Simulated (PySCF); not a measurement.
## Finite-field polarisability of O+ (oxygen, charge +1)

[He] 2s2 2p3, high-spin 4S determinant. Computed with PySCF 2.14 in dyall-acv3z, with the non-relativistic Hamiltonian (point nucleus). Frozen: 1s2. Energy changes in a uniform field (μhartree):

```tsv
axis	F (au)	HF	MP2	CCSD	CCSD(T)
x	0.0087	-99.598	-96.174	-96.407	-96.516
x	0.0174	-398.421	-384.746	-385.677	-386.113
```

Task: Derive α along x at CCSD(T) from the two fields.

Result: With ΔE = −αF²/2 − γF⁴/24, α = −(16 ΔE(F) − ΔE(2F))/(6F²) = 2.550 bohr³.

Task: And the mean polarisability at each level?

Result: HF 2.632, MP2 2.541, CCSD 2.547, CCSD(T) 2.550 bohr³.
